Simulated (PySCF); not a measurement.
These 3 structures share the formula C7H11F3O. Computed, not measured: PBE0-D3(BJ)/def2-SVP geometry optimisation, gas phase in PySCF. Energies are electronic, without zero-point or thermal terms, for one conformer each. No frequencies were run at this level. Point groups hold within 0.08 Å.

Task: Rank from lowest to highest electronic energy at this level (kcal/mol).
A. `[F:1][C:2]([F:3])([F:4])[CH2:5][CH2:6][C@H:7]1[CH2:8][CH2:9][O:10][CH2:11]1` with C2–C5–C6–C7 179°, C5–C6–C7–C8 64°, C6–C7–C8–C9 152°, C7–C8–C9–O10 -9°, C8–C9–O10–C11 -16°, C9–O10–C11–C7 35°
B. `[CH3:1][C@@H:2]1[CH2:3][CH2:4][CH2:5][C@@H:6]1[O:7][C:8]([F:9])([F:10])[F:11]` with C5–C6–O7–C8 103°, C1–C2–C3–C4 -163°, C2–C3–C4–C5 18°, C3–C4–C5–C6 8°, C4–C5–C6–O7 83°
C. `[F:1][CH2:2][C@@H:3]1[CH2:4][O:5][CH2:6][C@H:7]([CH:8]([F:9])[F:10])[CH2:11]1` with F1–C2–C3–C4 180°, C6–C7–C8–F9 57°, C2–C3–C4–O5 179°, C3–C4–O5–C6 62°, C4–O5–C6–C7 -61°, O5–C6–C7–C8 180°

Result: B (0.0), A (12.4), C (23.8).

```tsv
SMILES	E (Eh)	E rel (kcal/mol)	dipole (D)	point group	A, B, C (MHz)
C[C@@H]1CCC[C@@H]1OC(F)(F)F	-647.00271	0.0	2.55	C1	1788, 787.4, 661.4
FC(F)(F)CC[C@H]1CCOC1	-646.98301	12.4	1.37	C1	2948, 426.2, 406.8
FC[C@@H]1COC[C@H](C(F)F)C1	-646.96475	23.8	1.35	C1	1752, 633.0, 515.5
```

Run times: 3 timed runs behind this (PBE0-D3(BJ)/def2-SVP geometry optimisation; inputs of 22 atoms) took 2.2 to 24 min of wall time each, on 1 to 2 threads of Intel Xeon at 2.5 GHz or Intel Xeon at 2.8 GHz (where recorded). Some hosts were shared, so the times are rough.
